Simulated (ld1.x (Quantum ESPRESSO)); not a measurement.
# PBEsol PAW dataset for promethium, scalar-relativistic all-electron reference.

- Element: Pm (Z = 61)
- Generator: ld1.x (Quantum ESPRESSO) 7.5
- Type: PAW
- Functional: PBEsol
- Relativity: scalar-relativistic
- Frozen core: [Kr] 4d10 4f4
- Valence charge: 11
- Reference configuration: 5s2 5p6 5d1 6s1 6p0 (charge +1)
- Partial waves: 5s (bound): rcut 2.40, rcutus 2.65 bohr; 6s (bound): rcut 2.40, rcutus 2.65 bohr; 5p (bound): rcut 2.15, rcutus 2.30 bohr; 6p (bound, empty): rcut 2.15, rcutus 2.30 bohr; 5d (bound): rcut 3.00, rcutus 4.15 bohr; 5d channel at 0.05 Ry: rcut 3.00, rcutus 4.15 bohr
- Local potential: all-electron potential smoothed inside 2.85 bohr (lloc = -1)
- Core correction: Bessel-smoothed model core inside 1.20 bohr
- Augmentation charge: BESSEL, radius 1.95 bohr

Results:

```json
{
 "Configuration tests": "test run stopped at test 1 of 7 (negative rho)",
 "Lowest eigenvalue of the overlap operator": "-3.30 (d channel); it is negative, so in a basis up to 400 Ry S is not positive definite and the file is unfit for use"
}
```

The ghost test of this file was not conclusive. Its overlap operator is not positive definite in a basis up to 400 Ry (lowest eigenvalue s -0.04, d -3.30), so the file is unfit for use: the generalised eigenproblem breaks down once the basis is large enough, and its test numbers describe a broken file.

Generation and tests took about 2.3 s on one core of a shared server CPU.
